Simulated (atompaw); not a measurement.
**Logarithmic derivatives: Rb, PAW (atompaw)**

| Property | Result |
| --- | --- |
| Element | rubidium (Rb) |
| Generator | atompaw 4.2.0.5 |
| Type | PAW |
| Functional | PBE |
| Relativity | scalar-relativistic |
| Frozen core | [Ar] 3d10 |
| Valence charge | 9 |
| Reference configuration | 4s2 4p6 4d0 5s0.5 5p0 (charge +0.5) |
| Partial waves | 4s (bound): rc 2.40 bohr; 5s (bound): rc 3.00 bohr; 4p (bound): rc 2.45 bohr; 5p (bound, empty): rc 3.00 bohr; 4d (bound, empty): rc 3.00 bohr; 4d channel at 2.5 Ry: rc 3.00 bohr |
| Local potential | troulliermartins scheme with l = 3 at -0.5 Ry, radius 2.40 bohr |
| Core correction | smooth core density matched at 2.40 bohr |
| Augmentation charge | besselshape compensation charge, radius 2.90 bohr; PAW radius 3.00 bohr; waves and projectors: custom polynom2 7 10 vanderbiltortho |

The phase is arctan(r·u′/u) with u = r·R(r), unwrapped; energies in Ry, scanned from -5 to 5 Ry. A pole is an energy at which the radial function vanishes at the test radius. The pseudo phase is shifted by a multiple of π to meet the all-electron one at the reference energy, and phase errors are pseudo minus all-electron; the curves can meet again beyond the range given. Levels narrower than the energy grid can be missing from the lists of poles.

Problem. For each channel, where are the poles, and over which energies does the pseudopotential scatter like the atom?

Solution.

```tsv
channel	radius (bohr)	reference energy (Ry)	poles, all-electron	poles, pseudo	unbroken range about the reference energy with phases within 0.05 rad	phase error 1 Ry above the reference energy (rad)
s	3.02	-0.30	-2.46, 2.58	-2.46, 1.37	below 0.1	-0.149
p	3.02	-0.17	-1.17, 3.60	-1.17, 1.18	below 0.4	-1.356
d	3.02	-0.12	0.82	0.83	the whole range	+0.003
```

Phases in the d channel:

```tsv
E (Ry)	all-electron	pseudo
-5.00	1.420	1.422
-4.52	1.412	1.414
-4.04	1.402	1.404
-3.56	1.390	1.392
-3.08	1.376	1.378
-2.60	1.357	1.359
-2.12	1.331	1.333
-1.64	1.292	1.294
-1.16	1.226	1.228
-0.68	1.075	1.077
-0.20	0.410	0.411
0.28	-1.213	-1.210
0.76	-1.550	-1.546
1.24	-1.687	-1.684
1.72	-1.812	-1.809
2.20	-2.030	-2.028
2.68	-2.786	-2.784
3.16	-4.083	-4.068
3.64	-4.439	-4.425
4.12	-4.566	-4.553
4.60	-4.635	-4.621
```

Timing: the atompaw run behind this took 6.4 s on one thread (processor not recorded).
